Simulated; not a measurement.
The numbers below are computed, except where a source is named.
Rn8+, 78 electrons, occupied as [Xe] 4f14 5d10.

Level of theory: Dirac Kohn-Sham, LB94 model potential, spin-unpolarised, spherical densities, finite nucleus; Fermi nuclear charge, rms radius 5.6915 fm (a radial shooting solver on a logarithmic mesh with Libxc functionals).

Energy parts (hartree):
| part | energy |
|---|---|
| kinetic | 28024.7042 |
| electron-nucleus | -59895.3988 |
| Hartree | 8695.3840 |
(The LB94 potential has no energy functional, so no total or exchange-correlation energy is given.)

Orbitals (lengths in bohr, moments of r in powers of bohr; r(90%) holds 90 % of the orbital's charge):
orbital	occ.	eigenvalue (hartree)	r(90%)	<r>	<1/r>	small-component weight
1s1/2	2	-3630.071	0.0276	0.01503	109.3	1.09e-01
2s1/2	2	-664.6109	0.0983	0.06243	27.27	2.54e-02
2p1/2	2	-640.4776	0.0855	0.05090	27.28	2.56e-02
2p3/2	4	-538.6429	0.0980	0.06034	21.12	2.22e-02
3s1/2	2	-166.4394	0.239	0.1623	9.974	8.61e-03
3p1/2	2	-155.2822	0.231	0.1529	9.903	8.58e-03
3p3/2	4	-132.2734	0.254	0.1700	8.287	7.59e-03
3d3/2	4	-113.8721	0.229	0.1472	8.193	7.49e-03
3d5/2	6	-109.0467	0.235	0.1523	7.845	7.23e-03
4s1/2	2	-42.87928	0.511	0.3567	4.244	3.01e-03
4p1/2	2	-37.94293	0.517	0.3562	4.144	2.93e-03
4p3/2	4	-32.19548	0.566	0.3915	3.582	2.54e-03
4d3/2	4	-24.11708	0.582	0.3920	3.401	2.34e-03
4d5/2	6	-23.04229	0.597	0.4029	3.279	2.25e-03
4f5/2	6	-12.50339	0.630	0.4022	2.988	1.91e-03
4f7/2	8	-12.24050	0.638	0.4079	2.942	1.87e-03
5s1/2	2	-11.57637	1.08	0.7639	1.844	9.09e-04
5p1/2	2	-9.76726	1.15	0.8038	1.730	8.21e-04
5p3/2	4	-8.52021	1.27	0.8876	1.517	6.85e-04
5d3/2	4	-5.89582	1.50	1.025	1.284	5.10e-04
5d5/2	6	-5.72147	1.54	1.055	1.240	4.83e-04

The highest occupied level is 5d5/2 at -155.69 eV. For comparison, the ionisation energy in NIST's Atomic Spectra Database is 154 eV (theoretical). In exact Kohn-Sham theory the highest level is minus the ionisation energy, but local and semilocal functionals leave it too shallow, through self-interaction and a potential that decays too fast; potentials with the right tail come closer. Summed over all electrons, <r^2> = 25.00 bohr^2, which gives a Langevin (diamagnetic) susceptibility term of -19.8 x 10^-6 cm^3/mol. The electron density at the nucleus is 3.762e+06 e/bohr^3. The density falls to 0.001 e/bohr^3 at r = 2.48 bohr.

Timing: the run behind this took 0.18 s of wall time on one thread (processor not recorded).
